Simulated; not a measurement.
Removal energies from the bohrium ion Bh9+, [Hg] 5f13 6p5, by Delta-SCF beside the eigenvalue of the level emptied. Method: scalar-relativistic Kohn-Sham, LDA (Slater exchange, Perdew-Wang correlation), spin-polarised, spherical densities, finite nucleus; Fermi nuclear charge, rms radius of each element as measured or else 0.836 A^(1/3) + 0.57 fm; computed with a radial shooting solver on a logarithmic mesh with Libxc functionals. Open shells are filled with parallel spins first.

| removed from | final configuration | Delta-SCF (eV) | -eigenvalue (eV) |
|---|---|---|---|
| 6p | [Hg] 5f13 6p4 | 172.61 | 164.02 |
| 5f | [Hg] 5f12 6p5 | 177.28 | 165.24 |
| 6s | [Xe] 4f14 5d10 5f13 6s1 6p5 | 233.30 | 223.33 |
| 5d | [Xe] 4f14 5d9 5f13 6s2 6p5 | 349.88 | 336.77 |

Timing: 5 timed runs behind this needed 0.43 s of wall time each, on one thread (processor not recorded).
